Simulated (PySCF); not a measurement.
Ga(H)2(F)(AsH3) (AsFGaH5), SMILES [AsH3].[F][GaH2] (of its parts, which are bonded in the computed structure), neutral, multiplicity 1.

Geometry: B3LYP-D3(BJ)/def2-SVP. The structure was generated by enumeration; whether it is a known compound was not checked.

Level of theory: HF/def2-TZVPD in PySCF.

Symmetry labels are those of the subgroup Cs that the program uses (full group Cs).

Computed valence orbital energies around the gap with their symmetry:
| orbital | symmetry | energy (eV) |
|---|---|---|
| HOMO−7 | A' | -17.35 |
| HOMO−6 | A' | -15.66 |
| HOMO−5 | A" | -15.62 |
| HOMO−4 | A" | -14.69 |
| HOMO−3 | A' | -14.62 |
| HOMO−2 | A' | -14.14 |
| HOMO−1 | A" | -11.53 |
| HOMO | A' | -11.36 |
| LUMO | A' | 1.58 |
| LUMO+1 | A' | 1.87 |
| LUMO+2 | A' | 2.31 |
| LUMO+3 | A" | 2.49 |
